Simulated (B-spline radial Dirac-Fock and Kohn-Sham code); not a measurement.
# X-ray scattering factor of Rg

System: the Rg atom in the configuration 1s2 2s2 2p6 3s2 3p6 3d10 4s2 4p6 4d10 4f14 5s2 5p6 5d10 5f14 6s2 6p6 6d9 7s1 7p1 (not the ground configuration).

Calculated with a radial atomic solver, using relativistic Hartree-Fock (Dirac-Fock) wave functions, averaged over the configuration. f₀ is the Fourier transform of the spherical electron density, S the Waller-Hartree incoherent function, and s = sin θ/λ.

```
s (Å⁻¹)       f₀       S
      0  111.000   0.000
   0.05  109.399   1.924
    0.1  105.534   5.566
   0.15  100.603   9.275
    0.2   95.281  12.682
   0.25   89.989  15.875
    0.3   84.957  18.949
   0.35   80.274  21.889
    0.4   75.955  24.671
   0.45   71.984  27.302
    0.5   68.332  29.795
    0.6   61.873  34.396
    0.7   56.373  38.512
    0.8   51.676  42.240
    0.9   47.656  45.683
      1   44.208  48.885
    1.1   41.235  51.863
    1.2   38.647  54.644
    1.4   34.312  59.726
    1.6   30.697  64.209
    1.8   27.510  68.016
      2   24.644  71.171
    2.5   18.937  77.234
      3   15.372  82.134
    3.5   13.298  86.384
      4   11.865  89.935
      5    9.382  95.025
      6    7.313  98.378
```

f₀ starts at the number of electrons, 111, and has fallen to half at s ≈ 0.72 Å⁻¹. The sum of ⟨r²⟩ over the electrons is 93.65 bohr². It fixes the forward electron scattering factor, f_e(0) = (a₀/3)Σ⟨r²⟩ = 16.518 Å.
